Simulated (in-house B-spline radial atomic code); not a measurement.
Checks on a self-consistent run for an ion of nuclear charge 97.5 with 97 electrons, [Rn] 5f9 7s2. Computed with an all-electron radial atomic-structure program (B-spline basis): Dirac-Hartree-Fock, average of configuration, Fermi nucleus of rms radius 5.81532 fm.

```tsv
orbital	q	ε (Eh)	<1/r>	<r²>	small-component weight
1s1/2	2	-4934.09441	136.368	0.000221411	0.14598
2s1/2	2	-949.98316	34.9594	0.00322684	0.034837
2p1/2	2	-917.03195	34.9163	0.00219668	0.035015
2p3/2	4	-728.33189	24.3709	0.00335211	0.028867
3s1/2	2	-247.70354	12.6383	0.0208986	0.012075
3p1/2	2	-232.66982	12.5408	0.0186842	0.012035
3p3/2	4	-188.11931	9.75357	0.0247023	0.010242
3d3/2	4	-164.78465	9.63631	0.0184483	0.010097
3d5/2	6	-156.12387	9.10854	0.0200334	0.0096614
4s1/2	2	-67.13535	5.41002	0.0957002	0.0044575
4p1/2	2	-60.18592	5.30009	0.0948419	0.0043586
4p3/2	4	-48.09148	4.37277	0.120123	0.0037138
4d3/2	4	-37.10989	4.19101	0.11786	0.0034854
4d5/2	6	-34.92041	4.00583	0.125735	0.0033242
5s1/2	2	-16.02591	2.41153	0.402137	0.0014694
5p1/2	2	-13.12725	2.30029	0.431988	0.0013718
5p3/2	4	-10.09478	1.95711	0.545307	0.0011399
4f5/2	6	-20.44106	3.74748	0.115774	0.0029593
4f7/2	8	-19.85045	3.67815	0.119476	0.0028926
5d3/2	4	-5.75091	1.73463	0.672859	0.00092914
5d5/2	6	-5.28546	1.66165	0.721623	0.00087267
6s1/2	2	-2.65502	1.00707	1.98352	0.00035484
6p1/2	2	-1.70660	0.902428	2.44173	0.00029173
6p3/2	4	-1.18407	0.744671	3.39454	0.00020724
5f5/2	3.8571	-0.64731	1.16258	1.58759	0.00045999
5f7/2	5.1429	-0.58675	1.12791	1.70318	0.00043634
7s1/2	2	-0.31936	0.32246	16.7736	3.6598e-05
```

Electron-electron repulsion V_ee = 11535.2674 hartree.

Problem. What total energy follows from the eigenvalues?

Solution. The eigenvalues count the repulsion twice, so E = Σqε - V_ee = -21084.087 - 11535.267 = -32619.355 hartree; the run printed -32619.355.

Problem. Does the Dirac virial theorem hold?

Solution. For a point nucleus E = -2c²Σq·w, with w the small-component weight. Here Σq·w = 0.86736 and c = 137.0360, so the ratio E/(-2c²Σq·w) is 1.001333; the finite nucleus accounts for the departure from 1.

Problem. What diamagnetic shielding (Lamb formula) and susceptibility (Langevin formula) do the radii give?

Solution. σ = (α²/3)Σq<1/r> = 876.047/(3·137.036²) = 15550 ppm, and χ = -0.79199×10⁻⁶·Σq<r²> = -68×10⁻⁶ cm³/mol with Σq<r²> = 85.864 bohr². Both are non-relativistic formulas without the paramagnetism of open shells; for so heavy an element the full relativistic shielding is larger by tens of per cent and can be twice as large.

Run time: the run behind this took 1.9 s on one thread (processor not recorded).
